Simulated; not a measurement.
A set of 12 reactions (ligand exchange), with CCSD(T)/CBS values in kJ/mol:

```
                                                                    reaction      ΔE
                                `NC[SiH2][SiH3]` + HCl → `NC[SiH2]Cl` + SiH₄  -103.6
    `[NH2][Zr]([NH2])([NH2])[Cl]` + H–F → `[NH2][Zr]([NH2])([NH2])[F]` + HCl     0.1
                    `O[SiH2][NH][GeH3]` + CH₃OH → `CO[SiH2][NH][GeH3]` + H₂O    -2.5
               `Cl[C]1([GeH3])CO1` + `C1=CN1` → `[GeH3][N]1C=C1` + `ClC1CO1`    -0.7
`F[SiH2]C[SiH2]F` + `[BH2][GeH2][OH]` → `[BH2][GeH2][O][SiH2]F` + `C[SiH2]F`  -119.0
                       `NC[SiH2][SiH3]` + `OBO` → `OBO[SiH2][SiH3]` + CH₃NH₂   -95.3
    `CC([SiH3])Br` + `[OH][Ga]([F])[Cl]` → `[F][Ga]([Cl])[O][SiH3]` + `CCBr`  -105.7
           `[SiH3][SiH2][CH2][InH2]` + H–F → `F[SiH2][SiH3]` + `[CH3][InH2]`   -95.6
                           `ClC[BH][GeH3]` + CH₃NH₂ → `CN[BH][GeH3]` + `CCl`  -145.9
             `C[Se][SnH]([Cl])[Cl]` + HBr → `[Cl][SnH]([Cl])[Br]` + `C[SeH]`   -10.2
                   `C=C(Cl)[SiH2]C` + `N[SiH3]` → `C[SiH2]N[SiH3]` + `C=CCl`   -52.4
            `[NH2][Zn][B](F)Cl` + `O[SiH3]` → `FB(Cl)O[SiH3]` + `[NH2][ZnH]`  -137.9
```

Isolated molecules relaxed with PBE0-D4/def2-TZVP; ΔE leaves out vibrations. CCSD(T)/CBS is the MP2 limit (def2-TZVPP, def2-QZVPP) plus CCSD(T) − MP2 in def2-TZVPP, frozen cores. This one scheme is used for every species. Functionals use def2-TZVPP. B3LYP here is the variant with VWN-RPA as its local correlation; programs differ in this. Elements past krypton have def2 core potentials. For Br, Ga, Ge, In, Se, Sn, Zr outer-core shells are correlated without core-valence functions, which leaves a few kJ/mol of doubt a bond. Scalar relativity is left out up to krypton. Each species was taken in one conformer, which may not be the lowest. Close contacts that the SMILES don't draw, and that count in the energies: B···Cl 2.16 Å in `ClC[BH][GeH3]`.

(1) Give the mean, mean absolute and largest difference (level minus CCSD(T)/CBS, kJ/mol) for: PBE0-D4, B3LYP-D4, ωB97X-V, PBE, r2SCAN, B3LYP, HF/def2-TZVPP, MP2/def2-TZVPP, SCS-MP2/def2-TZVPP, CCSD/def2-TZVPP, CCSD(T)/def2-TZVPP, SCS-MP2/def2-QZVPP, HF/CBS(def2), CCSD/CBS(def2). (Estimate.)

The largest T1 diagnostic in the set is 0.016, for `[NH2][Zr]([NH2])([NH2])[F]` (customary mark 0.02).

CCSD(T)/CBS is a level of theory with its own doubt, and the functionals carry their triple-zeta basis error, so these figures describe this set and don't rank the functionals.

Results:

(1) The calculation gave: 
```tsv
level	mean	mean absolute	largest
PBE0-D4	3.1	4.0	9.8
B3LYP-D4	-4.4	4.6	-17.7
ωB97X-V	-3.3	4.1	-16.5
PBE	4.2	9.3	14.3
r2SCAN	-1.9	3.9	-14.8
B3LYP	-7.7	8.8	-36.4
HF/def2-TZVPP	-19.6	20.6	-54.1
MP2/def2-TZVPP	-0.9	2.5	-7.5
SCS-MP2/def2-TZVPP	-5.0	5.3	-14.6
CCSD/def2-TZVPP	-4.1	4.5	-13.3
CCSD(T)/def2-TZVPP	-1.4	2.1	-6.1
SCS-MP2/def2-QZVPP	-4.6	4.8	-12.1
HF/CBS(def2)	-20.8	21.7	-56.4
CCSD/CBS(def2)	-2.7	2.8	-7.2
```

Wall-clock times of runs on species here (2 to 14 atoms): PBE0-D4/def2-TZVPP single point (44 runs), 0.15 to 15 s each on 2 to 4 threads, plus one NVIDIA H100 GPU for one of the runs; B3LYP-D4/def2-TZVPP single point (44 runs), 0.25 to 15 s each on 2 to 4 threads, plus one NVIDIA H100 GPU for one of the runs; MP2/def2-QZVPP single point (30 runs), 4.3 to 37 s each on 2 to 4 threads, plus one NVIDIA H100 GPU for 2 of the runs; PBE0-D4/def2-TZVP relaxation (44 runs), 0.65 s to 2.9 min each on 2 to 4 threads, plus one NVIDIA H100 GPU for 3 of the runs; CCSD(T)/def2-TZVPP single point (42 runs), 0.25 s to 7.3 min each on 2 to 4 threads, plus one NVIDIA H100 GPU for 5 of the runs; PBE0-D4/def2-TZVP vibrational analysis (39 runs), 0.8 s to 4.2 min each on 2 to 4 threads, plus one NVIDIA H100 GPU for 2 of the runs. They ran on various AMD EPYC, Arm Neoverse and Intel Xeon processors (where recorded). Some hosts and some GPUs were shared with other jobs. The program was a development build.
